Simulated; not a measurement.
Results of a calculation; reference values are marked as such.
All-electron atom: Pm VIII in [Kr] 4d10 4f1 5s1 5p6 (not the ground configuration). Code: a radial shooting solver on a logarithmic mesh with Libxc functionals. Model: scalar-relativistic Kohn-Sham, PBEsol, spin-polarised, spherical densities, finite nucleus; open shells are filled with parallel spins first (spin-orbit coupling, left out, can overturn this in heavy ions); Fermi nuclear charge, rms radius 4.962 fm.

X-ray form factor f0, the Fourier transform of the density (f0(0) = 54):

sin(theta)/lambda (1/angstrom),f0 (electrons)
0.05,53.533
0.1,52.194
0.15,50.153
0.2,47.643
0.25,44.907
0.3,42.150
0.4,37.089
0.5,32.893
0.6,29.432
0.8,23.951
1,19.991
1.25,16.763
1.5,14.536
2,10.792

Cost: the calculation behind this took 0.19 s of wall time on one thread (processor not recorded).
